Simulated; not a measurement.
Two members of one family (Series ZnMeX), computed with an electronic-structure code in the gas phase. Binding counts from free atoms in the multiplicity of their measured ground term, without zero-point energy. A dash marks a value that wasn't run or was left out as unsound. The structures are stationary points that may keep the symmetry of their start. Remarks come from the PBE and PBE0 runs and from stability tests at other levels; not every state was tested. HOMO above LUMO (over both spins in singlets and doublets, within one spin in higher multiplets; at PBE or PBE0), or a gap under 0.15 eV within one spin, warns that the state may not be the lowest or that an electron is smeared out.

First: ZnMe(SiH3) (singlet, charge 0, PBE-D4/def2-SVP geometry).

```
atom   x (Å)   y (Å)   z (Å)
 Zn1  -0.028   0.007   0.245
  C2  -0.284   0.062   2.182
  H3  -1.151   0.698   2.455
  H4   0.611   0.472   2.696
  H5  -0.471  -0.953   2.592
 Si6   0.277  -0.059  -2.112
  H7   1.517  -0.821  -2.516
  H8   0.409   1.319  -2.717
  H9  -0.880  -0.724  -2.824
```

| level | HOMO (eV) | LUMO (eV) | gap (eV) | vertical IE (eV) | vertical triplet (eV) | binding per atom (eV) |
| --- | --- | --- | --- | --- | --- | --- |
| PBE-D4/def2-SVP | -5.88 | -0.76 | 5.12 | – | – | 3.03 |
| PBE-D4/def2-TZVP | -6.01 | -1.53 | 4.47 | 8.86 | 4.24 | 2.99 |
| r2SCAN-D4/def2-TZVP | -6.23 | -1.30 | 4.92 | 8.90 | 4.22 | 3.01 |
| BHLYP-D4/def2-TZVP | -7.94 | -0.13 | 7.82 | – | – | 2.94 |
| LC-ωPBE/def2-TZVP | -9.63 | 1.09 | 10.72 | – | – | 3.01 |

Metal–donor distances: 1 × C 1.95 Å, 1 × Si 2.38 Å.

Second: ZnMe(OMe) (singlet, charge 0, PBE-D4/def2-SVP geometry).

Cartesian coordinates in Å:
```
Zn 0.132 0.232 0.564
C 0.927 1.807 1.337
H 1.739 2.199 0.691
H 1.360 1.575 2.331
H 0.173 2.609 1.468
O -0.630 -1.295 0.021
C -0.864 -1.678 -1.303
H 0.064 -1.769 -1.926
H -1.555 -0.995 -1.862
H -1.346 -2.685 -1.322
```

**Question.** Estimate how these quantities change from the first to the second (second minus first).

**Answer.** 
```tsv
level	Δ HOMO (eV)	Δ LUMO (eV)	Δ gap (eV)	Δ vertical IE (eV)	Δ vertical triplet (eV)	Δ binding per atom (eV)
PBE-D4/def2-SVP	0.69	-0.07	-0.76	–	–	0.61
PBE-D4/def2-TZVP	0.38	0.41	0.02	0.33	0.75	0.60
r2SCAN-D4/def2-TZVP	0.32	0.53	0.21	0.33	0.86	0.53
BHLYP-D4/def2-TZVP	-0.63	0.39	1.02	–	–	0.46
LC-ωPBE/def2-TZVP	-0.30	0.52	0.82	–	–	0.54
```

Metal–donor distances: 1 × C 1.93 Å, 1 × O 1.79 Å. Remarks: gap within one spin near zero at PBE or PBE0 (+1 doublet), gap within one spin near zero at PBE or PBE0 (triplet).

Timing: 22 timed runs behind this (inputs of 9 to 10 atoms) took 0.4 to 20 s of wall time each (median 2.2 s), on 4 threads of Intel Xeon 6975P-C or Intel Xeon at 2.7 GHz. Of these: PBE-D4/def2-SVP single point (2 runs), 0.4 to 1.1 s each; LC-wPBE/def2-TZVP single point (2 runs), 0.95 to 1.9 s each; BHLYP-D4/def2-TZVP single point (2 runs), 1.1 to 2.7 s each; PBE-D4/def2-TZVP single point (6 runs), 0.65 to 4.8 s each; r2SCAN-D4/def2-TZVP single point (6 runs), 1.1 to 14 s each; PBE-D4/def2-SVP relaxation (2 runs), 2.6 to 20 s each. Launch command: `dft run in.yaml --threads 4 --pin off --events-out ev --progress --plain --max-ram 3916MiB`. The times give a sense of scale, and aren't a controlled comparison. The hosts were shared with other jobs. The program was a development build.
